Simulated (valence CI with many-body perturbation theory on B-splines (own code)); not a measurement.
# E1 line list for No⁶⁹⁺

Level of theory: configuration interaction combined with many-body perturbation theory (CI+MBPT): five valence electrons over a frozen Dirac-Fock core [Ar] 3d10, a basis of 11 s, 11 p, 10 d, 8 f, 5 g, 2 h functions for each j, with the one-electron correlation potential Σ1 (screened to all orders), the two-electron term Σ2, the three-electron term Σ3, Breit, model QED; selected single and double excitations, second order for the rest, scaled by the run's own slope (own B-spline code, finite nucleus).

The last digits are not significant, and no measured levels were compared; by estimate large intervals hold to a few tenths of a per cent, small ones and those within an open d or f shell to about a per cent. Among the levels kept, up to 2200 cm⁻¹ of a level comes from second order outside the variational space, and about a tenth of that is noise between levels of different J, which matters for small intervals.

Lines 101 to 150 of 554 in falling wavelength, among levels below 1617.0 eV, chosen from the strongest by gf and those to the six lowest levels. Wavelengths and rates use the calculated energies. Electric multipoles are in the length gauge, E1 and E2 with the static RPA response of the core. Weak lines are less certain than strong ones. Lines between different terms over intervals too small for the method are left out, as are lines whose strength nearly cancels. Where a level lies close to another of its J and parity, the split of strength between their lines is uncertain. The highest levels of a list are the least certain.

Levels are named by their leading jj configuration (3d3/2^4 stands for four electrons in 3d with j = 3/2), which in mixed levels can hold well under half, so a name can repeat and another be missing. Letters in brackets count levels of one name in rising energy.

| λ vac (Å) | Upper | Lower | A (s⁻¹) | log gf | Branch % |
| --- | --- | --- | --- | --- | --- |
| 40.83 | (4s^2 4p1/2 4d5/2 4f7/2) J=7/2 | (4s^2 4p1/2 4d5/2^2) J=7/2 | 1.34e+11 | -0.57 | 7.4 |
| 40.79 | (4s^2 4p1/2 4p3/2 4f7/2) J=7/2 [a] | (4s^2 4p1/2 4p3/2 4d5/2) J=5/2 [b] | 4.98e+10 | -1.00 | 1.8 |
| 40.76 | (4s^2 4p1/2 4p3/2 4f7/2) J=5/2 [a] | (4s^2 4p1/2 4p3/2 4d5/2) J=5/2 [b] | 8.95e+10 | -0.87 | 13.3 |
| 40.75 | (4s^2 4p1/2 4d5/2 4f7/2) J=9/2 | (4s^2 4p1/2 4d5/2^2) J=9/2 | 1.36e+11 | -0.47 | 8.3 |
| 40.65 | (4s^2 4p1/2 4p3/2 4f7/2) J=7/2 [b] | (4s^2 4p1/2 4p3/2 4d5/2) J=7/2 [b] | 7.80e+10 | -0.81 | 8.3 |
| 40.59 | (4s 4p1/2^2 4p3/2 4f7/2) J=7/2 [b] | (4s 4p1/2^2 4p3/2 4d5/2) J=5/2 [b] | 1.97e+11 | -0.41 | 3.2 |
| 40.48 | (4s^2 4p1/2 4p3/2 4f7/2) J=9/2 [b] | (4s^2 4p1/2 4p3/2 4d5/2) J=7/2 [b] | 1.85e+11 | -0.34 | 30.2 |
| 40.43 | (4s 4p1/2^2 4p3/2 4f7/2) J=3/2 | (4s 4p1/2^2 4p3/2 4d5/2) J=1/2 | 2.76e+11 | -0.57 | 37.8 |
| 40.33 | (4s^2 4p1/2 4d3/2 4f7/2) J=7/2 [b] | (4s^2 4p1/2 4p3/2 4f5/2) J=5/2 [c] | 1.16e+11 | -0.64 | 0.5 |
| 40.28 | (4s^2 4p1/2 4p3/2 4f7/2) J=7/2 [b] | (4s^2 4p1/2 4p3/2 4d5/2) J=5/2 [b] | 1.24e+11 | -0.62 | 13.2 |
| 39.97 | (4s^2 4p1/2 4p3/2 4f7/2) J=3/2 | (4s^2 4p1/2 4p3/2 4d5/2) J=1/2 | 2.83e+11 | -0.57 | 39.4 |
| 39.94 | (4s^2 4p1/2 4p3/2 4f7/2) J=5/2 [b] | (4s^2 4p1/2 4p3/2 4d5/2) J=3/2 [b] | 2.92e+11 | -0.38 | 31.3 |
| 39.82 | (4s 4p1/2^2 4p3/2 4f7/2) J=9/2 [a] | (4s 4p1/2^2 4p3/2 4d5/2) J=7/2 [a] | 2.03e+11 | -0.32 | 24.8 |
| 39.80 | (4s 4p1/2^2 4p3/2 4f7/2) J=7/2 [a] | (4s 4p1/2^2 4p3/2 4d5/2) J=7/2 [a] | 1.08e+11 | -0.69 | 5.4 |
| 39.75 | (4s^2 4p1/2 4d5/2 4f7/2) J=3/2 | (4s^2 4p1/2 4d5/2^2) J=3/2 | 3.04e+11 | -0.54 | 15.2 |
| 39.69 | (4s^2 4p1/2 4d3/2 4f7/2) J=5/2 [b] | (4s^2 4p1/2 4p3/2 4f5/2) J=3/2 [b] | 1.11e+11 | -0.80 | 0.5 |
| 39.50 | (4s 4p1/2^2 4p3/2 4f7/2) J=5/2 [a] | (4s 4p1/2^2 4p3/2 4d5/2) J=3/2 [a] | 3.22e+11 | -0.34 | 27.9 |
| 39.36 | (4s^2 4p1/2 4d3/2 4f7/2) J=9/2 [a] | (4s^2 4p1/2 4d3/2 4d5/2) J=9/2 | 7.23e+10 | -0.78 | 10.4 |
| 39.29 | (4s 4p1/2^2 4p3/2 4f7/2) J=5/2 [b] | (4s 4p1/2^2 4p3/2 4d5/2) J=3/2 [b] | 2.93e+11 | -0.39 | 4.2 |
| 39.13 | (4s^2 4p1/2^2 4f7/2) J=7/2 | (4s^2 4p1/2^2 4d5/2) J=5/2 | 5.32e+11 | -0.01 | 99.9 |
| 39.03 | (4s^2 4p1/2 4d3/2 4f7/2) J=7/2 [a] | (4s^2 4p1/2 4d3/2 4d5/2) J=5/2 | 3.56e+11 | -0.19 | 24.3 |
| 39.01 | (4s^2 4p1/2 4d3/2 4f7/2) J=5/2 [a] | (4s^2 4p1/2 4d3/2 4d5/2) J=3/2 [a] | 2.74e+11 | -0.43 | 5.3 |
| 38.99 | (4s^2 4p1/2 4d3/2 4f7/2) J=5/2 [b] | (4s^2 4p1/2 4d3/2 4d5/2) J=3/2 [b] | 3.19e+11 | -0.36 | 1.4 |
| 38.95 | (4s^2 4p1/2 4p3/2 4f7/2) J=7/2 [a] | (4s^2 4p1/2 4p3/2 4d5/2) J=5/2 [a] | 2.84e+11 | -0.29 | 10.2 |
| 38.93 | (4s^2 4p1/2 4d3/2 4f7/2) J=3/2 | (4s^2 4p1/2 4d3/2 4d5/2) J=1/2 | 4.16e+11 | -0.42 | 44.4 |
| 38.89 | (4s^2 4p1/2 4d3/2 4f7/2) J=9/2 [a] | (4s^2 4p1/2 4d3/2 4d5/2) J=7/2 | 3.94e+11 | -0.05 | 56.9 |
| 38.87 | (4s 4p1/2^2 4p3/2 4f7/2) J=7/2 [a] | (4s 4p1/2^2 4p3/2 4d5/2) J=5/2 [a] | 3.08e+11 | -0.25 | 15.6 |
| 38.69 | (4s^2 4p1/2 4d3/2 4f7/2) J=7/2 [a] | (4s^2 4p1/2 4d3/2 4d5/2) J=7/2 | 1.56e+11 | -0.55 | 10.6 |
| 38.65 | (4s^2 4p1/2 4d3/2 4f7/2) J=3/2 | (4s^2 4p1/2 4d3/2 4d5/2) J=3/2 [a] | 2.33e+11 | -0.68 | 24.8 |
| 38.64 | (4s^2 4p1/2 4d3/2 4f7/2) J=7/2 [b] | (4s^2 4p1/2 4p3/2 4f5/2) J=5/2 [b] | 2.68e+11 | -0.32 | 1.2 |
| 38.57 | (4s 4p1/2^2 4p3/2 4f7/2) J=7/2 [b] | (4s 4p1/2^2 4p3/2 4d5/2) J=7/2 [b] | 7.78e+10 | -0.86 | 1.2 |
| 38.56 | (4s^2 4p1/2 4p3/2 4f7/2) J=5/2 [a] | (4s^2 4p1/2 4p3/2 4d5/2) J=3/2 [a] | 5.41e+11 | -0.14 | 80.4 |
| 38.54 | (4s^2 4p1/2 4d3/2 4f7/2) J=11/2 | (4s^2 4p1/2 4d3/2 4d5/2) J=9/2 | 3.76e+11 | 0.00 | 82.5 |
| 38.49 | (4s^2 4p1/2 4p3/2 4f7/2) J=7/2 [b] | (4s^2 4p1/2 4p3/2 4d5/2) J=5/2 [a] | 1.66e+11 | -0.53 | 17.6 |
| 38.47 | (4s 4p1/2^2 4p3/2 4f7/2) J=9/2 [b] | (4s 4p1/2^2 4p3/2 4d5/2) J=7/2 [b] | 4.22e+11 | -0.03 | 6.2 |
| 38.43 | (4s 4p1/2^2 4p3/2 4f7/2) J=3/2 | (4s 4p1/2^2 4p3/2 4d5/2) J=3/2 [a] | 2.29e+11 | -0.69 | 31.4 |
| 38.43 | (4s^2 4p1/2 4d3/2 4f7/2) J=5/2 [a] | (4s^2 4p1/2 4d3/2 4d5/2) J=5/2 | 1.79e+11 | -0.63 | 3.4 |
| 38.23 | (4s 4p1/2^2 4p3/2 4f7/2) J=5/2 [a] | (4s 4p1/2^2 4p3/2 4d5/2) J=5/2 [a] | 1.82e+11 | -0.62 | 15.7 |
| 38.13 | (4s^2 4p1/2 4d3/2 4f7/2) J=9/2 [b] | (4s^2 4p1/2 4p3/2 4f5/2) J=7/2 [b] | 2.57e+11 | -0.25 | 1.4 |
| 38.01 | (4s^2 4p1/2 4d3/2 4f7/2) J=9/2 [b] | (4s^2 4p1/2 4p3/2 4f5/2) J=7/2 [a] | 1.22e+11 | -0.58 | 0.6 |
| 37.92 | (4s^2 4p1/2 4p3/2 4f7/2) J=11/2 | (4s^2 4p1/2 4p3/2 4d5/2) J=9/2 | 6.09e+11 | 0.20 | 100.0 |
| 37.75 | (4s^2 4p1/2 4p3/2 4f7/2) J=9/2 [b] | (4s^2 4p1/2 4p3/2 4d5/2) J=9/2 | 1.87e+11 | -0.40 | 30.5 |
| 37.69 | (4s 4p1/2^2 4p3/2 4f7/2) J=11/2 | (4s 4p1/2^2 4p3/2 4d5/2) J=9/2 | 5.61e+11 | 0.16 | 87.1 |
| 37.60 | (4s^2 4p1/2 4p3/2 4f7/2) J=9/2 [a] | (4s^2 4p1/2 4p3/2 4d5/2) J=7/2 [a] | 7.02e+11 | 0.17 | 93.9 |
| 37.38 | (4s^2 4p1/2 4p3/2 4f7/2) J=5/2 [b] | (4s^2 4p1/2 4p3/2 4d5/2) J=5/2 [a] | 2.59e+11 | -0.49 | 27.8 |
| 37.28 | (4s 4p1/2^2 4p3/2 4f7/2) J=9/2 [b] | (4s 4p1/2^2 4p3/2 4d5/2) J=7/2 [a] | 1.63e+11 | -0.47 | 2.4 |
| 37.26 | (4s^2 4p1/2 4p3/2 4f7/2) J=7/2 [a] | (4s^2 4p1/2 4p3/2 4d5/2) J=7/2 [a] | 8.48e+10 | -0.85 | 3.0 |
| 37.11 | (4s 4p1/2^2 4p3/2 4f7/2) J=9/2 [a] | (4s 4p1/2^2 4p3/2 4d5/2) J=9/2 | 1.76e+11 | -0.44 | 21.6 |
| 36.85 | (4s^2 4p1/2 4p3/2 4f7/2) J=3/2 | (4s^2 4p1/2 4p3/2 4d5/2) J=3/2 [a] | 2.42e+11 | -0.70 | 33.8 |
| 36.84 | (4s^2 4p1/2 4p3/2 4f7/2) J=7/2 [b] | (4s^2 4p1/2 4p3/2 4d5/2) J=7/2 [a] | 8.86e+10 | -0.84 | 9.4 |

Timing: the calculation behind this took 5.2 min of wall time on one thread of Arm Neoverse V1. The host was shared with other jobs, which can slow a run.
